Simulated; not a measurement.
PBE against B3LYP (VWN5) for Al(Me)2F (SMILES [CH3][Al]([CH3])[F]), multiplicity 1. Each level is taken at its own relaxed geometries (where no basis is named, def2-TZVP; DFT functionals carry a dispersion term only where D3 is named).

The structure compared is the lowest at B3LYP (VWN5) among those that both levels reach and that pass the checks made (modes over 15 cm⁻¹, clear bonding, no singlet with degenerate open orbitals and, where defined, T1 under 0.022 for singlets or 0.03 for open shells and <S²> within 0.1 of the pure value). Its geometry at B3LYP (VWN5):

```xyz
10

Al    -0.0004    -0.6309    -0.0033
C      1.7250     0.2372    -0.2688
H      2.2907     0.2584     0.6692
H      2.3397    -0.3030    -0.9933
H      1.6244     1.2716    -0.6067
C     -1.7244     0.2373     0.2707
H     -2.2995     0.2483    -0.6617
H     -2.3309    -0.2975     1.0061
H     -1.6226     1.2748     0.5985
F     -0.0020    -2.2963    -0.0106
```
Charge 0, spin multiplicity 1.

```csv
quantity,PBE,B3LYP (VWN5),PBE − B3LYP (VWN5)
mean C–Al bond (Å),1.955,1.950,+0.006
mean C–H bond (Å),1.101,1.094,+0.007
mean F–Al bond (Å),1.678,1.665,+0.013
highest mode (cm⁻¹),3054,3095,-41
harmonic zero-point energy (kcal/mol),44.71,45.80,-1.09
```

The ab initio and DFT runs are restricted. Only some starts were tried; other isomers or loose complexes may lie lower. Modes are matched by rank, not by symmetry. 

B3LYP (VWN5) is itself an approximate functional, so these are differences between two approximations. Differences are taken before rounding.
Bonds are judged by distance (1.2 times the sum of covalent radii, 1.32 for bridging hydrogen, 1.5 where pieces are held stiffly; atoms across a flat four-ring of two O, N, S or halogen bridges, and doubly bridged s-block atoms, are not joined).
